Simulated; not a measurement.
One change: `NC(N)(N)[SiH3]` becomes `NC(N)N`.

PBE0-D4/def2-TZVP geometries, multiplicity 1. Each molecule was computed in one conformer, which needn't be the lowest.

```csv
property,`NC(N)(N)[SiH3]`
size of the dipole moment (ωB97M-V/def2-TZVPP) / D,1.34
size of the dipole moment (PBE/def2-TZVPP) / D,1.11
HOMO–LUMO gap (PBE0/def2-TZVPP) / eV,6.73
HOMO–LUMO gap (ωB97M-V/def2-TZVPP) / eV,10.54
HOMO energy (PBE/def2-TZVPP) / eV,-5.16
LUMO energy (B3LYP/def2-TZVPP) / eV,0.01
```

(1) Give the same properties after the change, and the shifts. (An estimate is asked.)

## Answers

(1) Computed: 
```tsv
property	`NC(N)N`	shift
size of the dipole moment (ωB97M-V/def2-TZVPP) / D	1.64	0.30
size of the dipole moment (PBE/def2-TZVPP) / D	1.56	0.45
HOMO–LUMO gap (PBE0/def2-TZVPP) / eV	7.72	0.99
HOMO–LUMO gap (ωB97M-V/def2-TZVPP) / eV	11.54	1.00
HOMO energy (PBE/def2-TZVPP) / eV	-5.38	-0.22
LUMO energy (B3LYP/def2-TZVPP) / eV	0.44	0.43
```

With PBE0 the HOMO falls by 0.47 eV and the LUMO rises by 0.52 eV, so the gap widens by about 0.99 eV. PBE moves the HOMO by -0.22 eV and ωB97M-V by -0.63 eV. Dipoles are sizes alone; their direction can turn.

B3LYP here is the variant with VWN-RPA as its local correlation; programs differ in this.

Positive LUMOs are unbound, so they and the gaps depend on the basis.

Wall times of runs on species here (11 to 14 atoms): PBE0-D4/def2-TZVPP single point (2 runs), 2.6 to 5.5 s each on 2 to 4 threads; B97M-V/def2-TZVPP single point, 7.5 s on 2 threads; PBE0-D4/def2-TZVP relaxation (2 runs), 17 to 60 s each on 2 to 4 threads; PBE0-D4/def2-TZVP vibrational analysis, 1.9 min on 2 threads. They ran on AMD EPYC 7B13 or Intel Xeon Platinum 8259CL. The hosts were shared, and the program was a development build.
